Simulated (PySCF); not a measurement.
These compounds are isomers of formula CH12O2Si4.

A. `[Si@](OC)(O)([SiH3])[SiH2][SiH3]`
B. SMILES O([SiH2]C[SiH3])[SiH2]O[SiH3]
C. SMILES C[SiH2][Si@@](O)([SiH3])O[SiH3]

Spectrum 1. $^{13}$C{$^{1}$H} NMR (computed): δ -5.8 (CH2).

Spectrum 2. $^{13}$C{$^{1}$H} NMR (computed): δ 52.8 (CH3).

Spectrum 3. $^{13}$C{$^{1}$H} NMR (computed): δ -10.8 (CH3).

[PySCF 2.14: geometry: GFN2-xTB; σ from GIAO-PBE0/pcSseg-1; isolated molecule; one computed conformer; non-relativistic; rapidly exchanging positions averaged]

δ = σ(ref) − σ, references computed at the same level: $^{13}$C (σ = 186.93 ppm) vs TMS. Shifts are as computed. Against solution values, carbons near 30 ppm lie about +3 ppm off and those near 130 ppm about +5 ppm. Of 1211 compounds with measured shifts, 218 miss one by over three times the rms of a fit or turn the order of signals round; such compounds aren't used in these exercises.

Q: Which spectrum belongs to which compound?

A: 1–B, 2–A, 3–C.

- Spectrum 1 (B): a single $^{13}$C signal, at -5.8 ppm (sp3 CH2 bonded to 2 Si).
- Spectrum 2 (A): a single $^{13}$C signal, at 52.8 ppm (methyl carbon bonded to O).
- Spectrum 3 (C): a single $^{13}$C signal, at -10.8 ppm (methyl carbon bonded to Si).

Time and hardware: 3 timed runs behind this (PBE0/pcSseg-1 NMR shielding; inputs of 19 atoms) needed 29 to 46 s of wall time each, on one thread of Arm Neoverse V2 or Intel Xeon 6975P-C. The hosts were shared with other jobs.
